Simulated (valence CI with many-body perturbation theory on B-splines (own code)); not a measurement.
Forbidden lines of Fr15+

Method: relativistic CI+MBPT: four valence electrons over a frozen Dirac-Fock core [Xe] 4f14, radial functions for each j: 7 s, 7 p, 8 d, 6 f, 4 g, 1 h, with the one-electron correlation potential Σ1 (screened to all orders), the two-electron term Σ2, the three-electron term Σ3, Breit, model QED; selected single and double excitations, second order for the rest, scaled by the run's own slope (own B-spline code, finite nucleus).

No measured spectrum was set against this ion. As an estimate, terms of the open shell hold to 2 to 4 % of their energy, and close levels can change places. Excitations out of the core, of the other parity, are not computed and may begin above about 63.2 eV (a cautious bound); beyond it only levels of the ground parity were kept, without lifetimes.

Lines 1 to 50 of 120 in falling wavelength, among levels below 509990 cm⁻¹, chosen from the decays that carry over 1 % of a level's rate. Wavelengths and rates use the calculated energies, so an error of 2000 cm⁻¹ moves a line at 43380 Å by 87 % and its rate by three times that or more. Electric multipoles are in the length gauge, E1 and E2 with the static RPA response of the core. S is in atomic units (e²a₀⁴ for E2 and M2, e²a₀⁶ for E3), for M1 in squared Bohr magnetons. Weak lines are less certain than strong ones. Lines between different terms over intervals too small for the method are left out, as are lines whose strength nearly cancels. Intervals below about 2000 cm⁻¹, as at the head of this list, are uncertain by tens of per cent.

Levels are named by their leading jj configuration (3d3/2^4 stands for four electrons in 3d with j = 3/2), which in mixed levels can hold well under half, so a name can repeat and another be missing. Letters in brackets count levels of one name in rising energy.

```tsv
λ vac (Å)	Upper	Lower	Type	A (s⁻¹)	S (a.u.)
43380	(5d3/2^3 5d5/2) J=4	(5d3/2^3 5d5/2) J=2	E2	5.68e-08	7.01e-02
24140	(5d3/2^3 5d5/2) J=3	(5d3/2^3 5d5/2) J=4	M1	8.30e-01	3.03e+00
18440	(5d3/2^2 5d5/2^2) J=6	(5d3/2^2 5d5/2^2) J=5	M1	1.33e+00	4.01e+00
15510	(5d3/2^3 5d5/2) J=3	(5d3/2^3 5d5/2) J=2	M1	5.62e+00	5.44e+00
10890	(5d3/2^2 5d5/2^2) J=2 [b]	(5d3/2^2 5d5/2^2) J=1	M1	7.43e+00	1.78e+00
10010	(5d3/2^2 5d5/2^2) J=5	(5d3/2^2 5d5/2^2) J=4 [a]	M1	9.63e+00	3.94e+00
5767	(5d3/2^3 5d5/2) J=2	(5d3/2^3 5d5/2) J=1	M1	1.45e+02	5.16e+00
5657	(5d3/2^2 5d5/2^2) J=1	(5d3/2^2 5d5/2^2) J=0 [a]	M1	7.54e+01	1.52e+00
5279	(5d3/2^2 5d5/2^2) J=4 [b]	(5d3/2^2 5d5/2^2) J=3 [a]	M1	5.81e+01	2.85e+00
5244	(5d3/2^2 5d5/2^2) J=3 [b]	(5d3/2^2 5d5/2^2) J=3 [a]	M1	1.50e+01	5.60e-01
4936	(5d3/2^2 5d5/2^2) J=2 [d]	(5d3/2^2 5d5/2^2) J=2 [c]	M1	4.98e+01	1.11e+00
4645	(5d3/2^2 5d5/2^2) J=4 [b]	(5d3/2^2 5d5/2^2) J=4 [a]	M1	1.11e+01	3.70e-01
4634	(5d3/2^2 5d5/2^2) J=4 [c]	(5d3/2^2 5d5/2^2) J=3 [b]	M1	3.43e+01	1.14e+00
4541	(5d3/2 5d5/2^3) J=3 [c]	(5d3/2 5d5/2^3) J=2 [a]	M1	8.68e+01	2.11e+00
4496	(5d3/2^2 5d5/2^2) J=2 [b]	(5d3/2^2 5d5/2^2) J=2 [a]	M1	7.21e+01	1.21e+00
4292	(5d3/2 5d5/2^3) J=3 [b]	(5d3/2 5d5/2^3) J=3 [a]	M1	6.10e+01	1.25e+00
3908	(5d3/2 5d5/2^3) J=1 [b]	(5d3/2 5d5/2^3) J=0	M1	9.84e+01	6.53e-01
3059	(5d3/2^2 5d5/2^2) J=4 [a]	(5d3/2^3 5d5/2) J=3	M1	2.03e+02	1.94e+00
3008	(5d3/2^2 5d5/2^2) J=4 [c]	(5d3/2^2 5d5/2^2) J=5	M1	7.17e+01	6.51e-01
2929	(5d3/2 5d5/2^3) J=3 [a]	(5d3/2^2 5d5/2^2) J=4 [b]	M1	1.43e+02	9.34e-01
2893	(5d3/2^2 5d5/2^2) J=0 [b]	(5d3/2 5d5/2^3) J=1 [a]	M1	2.01e+02	1.81e-01
2835	(5d3/2^2 5d5/2^2) J=3 [a]	(5d3/2^3 5d5/2) J=3	M1	9.69e+02	5.73e+00
2829	(5d3/2 5d5/2^3) J=2 [a]	(5d3/2^2 5d5/2^2) J=2 [c]	M1	2.65e+02	1.11e+00
2824	(5d3/2 5d5/2^3) J=1 [b]	(5d3/2 5d5/2^3) J=1 [a]	M1	7.95e+01	1.99e-01
2715	(5d3/2^2 5d5/2^2) J=4 [a]	(5d3/2^3 5d5/2) J=4	M1	1.38e+03	9.24e+00
2697	(5d3/2 5d5/2^3) J=1 [b]	(5d3/2^2 5d5/2^2) J=2 [d]	M1	6.62e+02	1.44e+00
2695	(5d3/2 5d5/2^3) J=3 [c]	(5d3/2^2 5d5/2^2) J=2 [d]	M1	8.49e+01	4.31e-01
2681	(5d3/2^3 5d5/2) J=1	(5d3/2^4) J=0	M1	1.49e+03	3.20e+00
2632	(5d3/2 5d5/2^3) J=3 [b]	(5d3/2^2 5d5/2^2) J=2 [c]	M1	4.71e+01	2.23e-01
2601	(5d3/2^2 5d5/2^2) J=2 [d]	(5d3/2^2 5d5/2^2) J=2 [b]	M1	1.37e+02	4.48e-01
2527	(5d3/2^2 5d5/2^2) J=2 [d]	(5d3/2^2 5d5/2^2) J=3 [b]	M1	8.85e+01	2.65e-01
2521	(5d3/2^2 5d5/2^2) J=2 [a]	(5d3/2^3 5d5/2) J=2	M1	6.52e+02	1.93e+00
2493	(5d3/2 5d5/2^3) J=1 [a]	(5d3/2^2 5d5/2^2) J=2 [b]	M1	2.92e+02	5.03e-01
2483	(5d3/2 5d5/2^3) J=3 [c]	(5d3/2 5d5/2^3) J=4 [a]	M1	3.24e+02	1.29e+00
2473	(5d3/2^2 5d5/2^2) J=2 [c]	(5d3/2^2 5d5/2^2) J=2 [a]	M1	1.55e+02	4.35e-01
2460	(5d3/2^2 5d5/2^2) J=4 [c]	(5d3/2^2 5d5/2^2) J=3 [a]	M1	1.13e+02	5.62e-01
2397	(5d3/2^2 5d5/2^2) J=3 [a]	(5d3/2^3 5d5/2) J=2	M1	7.95e+02	2.84e+00
2364	(5d3/2 5d5/2^3) J=5	(5d3/2^2 5d5/2^2) J=4 [b]	M1	8.80e+02	4.74e+00
2313	(5d3/2^2 5d5/2^2) J=4 [c]	(5d3/2^2 5d5/2^2) J=4 [a]	M1	1.10e+03	4.53e+00
2136	(5d3/2^2 5d5/2^2) J=5	(5d3/2^3 5d5/2) J=4	M1	9.37e+02	3.72e+00
2080	(5d3/2 5d5/2^3) J=4 [a]	(5d3/2^2 5d5/2^2) J=5	M1	1.68e+02	5.04e-01
2065	(5d3/2 5d5/2^3) J=5	(5d3/2^2 5d5/2^2) J=6	M1	4.96e+02	1.78e+00
2028	(5d3/2 5d5/2^3) J=1 [a]	(5d3/2^2 5d5/2^2) J=1	M1	1.31e+03	1.22e+00
1969	(5d3/2 5d5/2^3) J=6	(5d3/2^2 5d5/2^2) J=6	M1	1.03e+03	3.79e+00
1914	(5d3/2^2 5d5/2^2) J=6	(5d3/2^3 5d5/2) J=4	E2	3.77e-01	1.12e-01
1909	(5d3/2^2 5d5/2^2) J=0 [a]	(5d3/2^3 5d5/2) J=1	M1	5.71e+03	1.47e+00
1896	(5d3/2^2 5d5/2^2) J=1	(5d3/2^3 5d5/2) J=2	M1	2.37e+03	1.80e+00
1884	(5d3/2 5d5/2^3) J=3 [a]	(5d3/2^2 5d5/2^2) J=3 [a]	M1	2.05e+03	3.55e+00
1868	(5d3/2 5d5/2^3) J=2 [a]	(5d3/2^2 5d5/2^2) J=2 [b]	M1	9.24e+02	1.12e+00
1857	(5d3/2 5d5/2^3) J=5	(5d3/2^2 5d5/2^2) J=5	M1	7.49e+02	1.96e+00
```

Time and hardware: the calculation behind this took 5.4 min (wall time) on one thread of Intel Xeon at 2.3 GHz. The host was shared with other jobs, which can slow a run.
